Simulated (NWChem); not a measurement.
AlH$_{2}$OClF$_{2}$; SMILES of its parts O.[F][Al]([F])[Cl]

```xyz
7

Al     0.0832    -0.1871     0.1637
F      1.6487    -0.7756    -0.0467
F     -0.9729    -1.1524     1.0548
Cl    -0.2036     1.8961     0.1952
O     -0.5437    -0.9023    -1.5736
H     -1.2089    -1.5875    -1.3470
H      0.2266    -1.3809    -1.9492
```
Atoms are numbered in this order, from 1.

Level: PBE-D3(BJ)/def2-SVP (NWChem), optimised geometry, unscaled harmonic frequencies. 

**Question.** List the harmonic frequencies with IR intensities, and the thermochemistry.

**Answer.** 
```tsv
frequency (cm⁻¹)	IR intensity (km/mol)
105	0.1
128	12.0
175	0.3
218	54.9
253	88.1
274	72.8
432	6.8
490	241.9
570	115.6
646	0.8
787	172.4
899	124.3
1558	86.6
3621	72.8
3712	173.4
```

```
Property                                                                           Result
-----------------------------------------------------------------------  ----------------
zero-point energy                                                           19.8 kcal/mol
thermal correction to the enthalpy at 298.15 K (with zero-point energy)     25.0 kcal/mol
heat capacity Cv                                                         22.9 cal/(mol K)
entropy at 298.15 K and 1 atm (symmetry number 1)                        84.5 cal/(mol K)
dipole moment                                                                      4.82 D
```

Rigid rotor and harmonic oscillator.
